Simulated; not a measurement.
`CB[CH2][GaH2]` + `[OH][SbH2]` → `C[BH][SbH2]` + `O[CH2][GaH2]`  (redistribution)

Program: an electronic-structure code. Geometries: PBE0-D4/def2-TZVP. ΔE: electronic, gas phase. CCSD(T)/CBS adds triple-zeta CCSD(T) − MP2 to the extrapolated MP2 energy (def2 sets, frozen cores). def2 core potentials past Kr. For Ga, Sb outer-core shells are correlated without core-valence functions, which leaves a few kJ/mol of doubt a bond. Scalar relativity is left out up to krypton. One conformer a species, not always the lowest.

`CB[CH2][GaH2]`:

Z-matrix (Å, degrees):
```
C
B 1 1.565
H 1 1.096 2 111.5
H 1 1.098 2 108.5 3 114.6
H 1 1.093 2 115.1 3 -124.4
C 2 1.527 1 123.4 3 126.4
H 2 1.206 1 117.9 3 -50.2
Ga 6 1.997 2 103.5 1 -87.7
H 6 1.095 2 114.9 1 23.5
H 6 1.091 2 116.4 1 158.2
H 8 1.570 6 119.0 2 79.4
H 8 1.569 6 119.5 2 -102.8
```

`[OH][SbH2]`:

Cartesian coordinates in Å:
```
O -0.302 -0.440 1.084
Sb 0.063 -0.172 -0.837
H -0.621 -1.334 1.230
H -0.715 1.353 -0.903
H 1.574 0.593 -0.574
```

`C[BH][SbH2]`:

```xyz
9

C    -0.559    1.152   -0.425
B     0.603    0.138   -0.269
Sb    0.771   -1.299    1.425
H    -1.138    0.795   -1.292
H    -0.209    2.149   -0.713
H    -1.252    1.232    0.413
H     1.507    0.144   -1.057
H     1.168   -2.635    0.446
H    -0.891   -1.676    1.472
```

`O[CH2][GaH2]`:

Z-matrix (Å, degrees):
```
C
Ga 1 1.994
O 1 1.431 2 100.1
H 1 1.096 2 112.8 3 -118.5
H 1 1.096 2 112.7 3 118.4
H 2 1.572 1 119.9 3 -88.1
H 2 1.572 1 119.9 3 88.1
H 3 0.960 1 109.4 2 179.7
```

| species | MP2/def2-QZVPP energy (Eh) |
| --- | --- |
| `CB[CH2][GaH2]` | -2029.36646 |
| `[OH][SbH2]` | -316.76325 |
| `C[BH][SbH2]` | -306.20150 |
| `O[CH2][GaH2]` | -2039.87274 |

(1) Work out ΔE.

Largest T1 diagnostic among the species: 0.014.

Answers

(1) ΔE = (-306.20150) + (-2039.87274) − (-2029.36646) − (-316.76325) = 0.05547 Eh = +34.8 kcal/mol. CCSD(T)/CBS gives +33.5 kcal/mol.

In def2-TZVPP, CCSD(T) changes the Hartree–Fock value by +1.7 kcal/mol (the triples alone add +0.5 kcal/mol) and MP2 changes it by +3.3 kcal/mol. From PBE to PBE0 (25 % exact exchange), in def2-TZVPP and without D4, ΔE moves by −0.8 kcal/mol.

Wall times of runs on species here (5 to 12 atoms): PBE0-D4/def2-TZVPP single point (4 runs), 1.1 to 3 s each on 2 to 4 threads; MP2/def2-QZVPP single point (4 runs), 4.6 to 26 s each on 2 to 4 threads; PBE0-D4/def2-TZVP relaxation (4 runs), 8.5 to 67 s each on 2 to 4 threads; PBE0-D4/def2-TZVP vibrational analysis (3 runs), 27 s to 1.9 min each on 2 threads; CCSD(T)/def2-TZVPP single point (4 runs), 12 s to 2.9 min each on 2 to 4 threads. They ran on Arm Neoverse V1 or Intel Xeon Platinum 8488C. The hosts were shared, and the program was a development build.
